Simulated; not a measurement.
Ra III, configuration [Hg] 6p4 7s2 (not the ground configuration). Calculated with a radial shooting solver on a logarithmic mesh with Libxc functionals: non-relativistic Kohn-Sham, r2SCAN, spin-polarised, spherical densities, point nucleus; open shells are filled with parallel spins first (spin-orbit coupling, left out, can overturn this in heavy ions); meta-GGA in the generalised Kohn-Sham scheme; relativity is left out, which matters for an element this heavy.

Normalised radial functions P(r) = r R(r), r in bohr:

| r | 6p up | 6p down |
|---|---|---|
| 0.001072 | 0.0007 | 0.0007 |
| 0.001259 | 0.0010 | 0.0010 |
| 0.001477 | 0.0014 | 0.0014 |
| 0.001733 | 0.0019 | 0.0019 |
| 0.002034 | 0.0026 | 0.0026 |
| 0.002368 | 0.0034 | 0.0034 |
| 0.002779 | 0.0046 | 0.0046 |
| 0.003261 | 0.0062 | 0.0062 |
| 0.003827 | 0.0084 | 0.0083 |
| 0.004491 | 0.0112 | 0.0112 |
| 0.00527 | 0.0149 | 0.0148 |
| 0.006135 | 0.0194 | 0.0193 |
| 0.007199 | 0.0254 | 0.0254 |
| 0.008448 | 0.0331 | 0.0330 |
| 0.009914 | 0.0426 | 0.0425 |
| 0.01163 | 0.0542 | 0.0541 |
| 0.01365 | 0.0679 | 0.0678 |
| 0.01589 | 0.0828 | 0.0826 |
| 0.01865 | 0.0998 | 0.0996 |
| 0.02189 | 0.1172 | 0.1169 |
| 0.02569 | 0.1331 | 0.1327 |
| 0.03014 | 0.1447 | 0.1444 |
| 0.03509 | 0.1487 | 0.1483 |
| 0.04118 | 0.1413 | 0.1410 |
| 0.04833 | 0.1181 | 0.1178 |
| 0.05671 | 0.0763 | 0.0761 |
| 0.06655 | 0.0163 | 0.0162 |
| 0.0781 | -0.0567 | -0.0566 |
| 0.09092 | -0.1274 | -0.1271 |
| 0.1067 | -0.1861 | -0.1857 |
| 0.1252 | -0.2084 | -0.2079 |
| 0.1469 | -0.1766 | -0.1761 |
| 0.1724 | -0.0859 | -0.0856 |
| 0.2023 | 0.0485 | 0.0485 |
| 0.2356 | 0.1824 | 0.1821 |
| 0.2764 | 0.2801 | 0.2794 |
| 0.3244 | 0.2861 | 0.2852 |
| 0.3807 | 0.1793 | 0.1784 |
| 0.4467 | -0.0181 | -0.0188 |
| 0.5201 | -0.2321 | -0.2322 |
| 0.6103 | -0.4041 | -0.4033 |
| 0.7162 | -0.4467 | -0.4445 |
| 0.8405 | -0.3254 | -0.3218 |
| 0.9863 | -0.0636 | -0.0588 |
| 1.157 | 0.2666 | 0.2704 |
| 1.347 | 0.5625 | 0.5615 |
| 1.581 | 0.7768 | 0.7716 |
| 1.856 | 0.8465 | 0.8395 |
| 2.178 | 0.7754 | 0.7687 |
| 2.555 | 0.6071 | 0.6072 |
| 2.999 | 0.4077 | 0.4148 |
| 3.491 | 0.2425 | 0.2534 |
| 4.097 | 0.1216 | 0.1386 |
| 4.808 | 0.0521 | 0.0621 |
| 5.642 | 0.0184 | 0.0228 |
| 6.621 | 0.0052 | 0.0067 |
| 7.77 | 0.0011 | 0.0015 |
| 9.045 | 0.0002 | 0.0003 |
| 10.61 | 0.0000 | 0.0000 |
| 12.46 | 0.0000 | 0.0000 |

6p up: eigenvalue -36.290 eV, 4 radial nodes at r = 0.0691, 0.192, 0.441, 1.02 bohr, <r> = 2.02 bohr, 90 % of the charge inside 2.88 bohr. 6p down: eigenvalue -33.894 eV, 4 radial nodes at r = 0.0691, 0.192, 0.441, 1.02 bohr, <r> = 2.04 bohr, 90 % of the charge inside 2.92 bohr.

Run time: the run behind this took 0.25 s (wall time) on one thread (processor not recorded).
